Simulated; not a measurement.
Values are calculated unless marked as measured or tabulated.
All-electron atom: the tin ion Sn3+ in [Kr] 4d10 5s1 (the NIST ground configuration). Level of theory: non-relativistic Kohn-Sham, PBE, spin-polarised, spherical densities, point nucleus; open shells are filled with parallel spins first (spin-orbit coupling, left out, can overturn this in heavy ions); relativity is left out, which matters for an element this heavy (a radial shooting solver on a logarithmic mesh with Libxc functionals).

Normalised radial functions P(r) = r R(r), r in bohr:

r,4s down,4p down,4d up
0.002696,0.1040,0.0041,0.0000
0.004086,0.1466,0.0090,0.0001
0.006244,0.1994,0.0200,0.0003
0.009541,0.2527,0.0430,0.0010
0.01446,0.2829,0.0872,0.0034
0.0221,0.2469,0.1673,0.0106
0.0335,0.0928,0.2854,0.0308
0.05119,-0.1934,0.4107,0.0834
0.07823,-0.4525,0.4179,0.1975
0.1186,-0.3370,0.1331,0.3791
0.1812,0.2972,-0.4205,0.5418
0.2769,0.7154,-0.6495,0.4280
0.4197,-0.0109,0.0419,-0.1343
0.6414,-1.1317,1.0446,-0.8408
0.9722,-1.0907,1.0994,-1.0295
1.486,-0.3778,0.4627,-0.6556
2.27,-0.0448,0.0765,-0.2266
3.441,-0.0013,0.0039,-0.0359
5.259,0.0000,0.0000,-0.0016

4s down: eigenvalue -153.05 eV, 3 radial nodes at r = 0.0391, 0.152, 0.418 bohr, <r> = 0.848 bohr, 90 % of the charge inside 1.23 bohr. 4p down: eigenvalue -116.51 eV, 2 radial nodes at r = 0.133, 0.413 bohr, <r> = 0.897 bohr, 90 % of the charge inside 1.32 bohr. 4d up: eigenvalue -56.207 eV, 1 radial node at r = 0.388 bohr, <r> = 1.08 bohr, 90 % of the charge inside 1.66 bohr.

The calculation behind this took 0.3 s of wall time on one thread (processor not recorded).
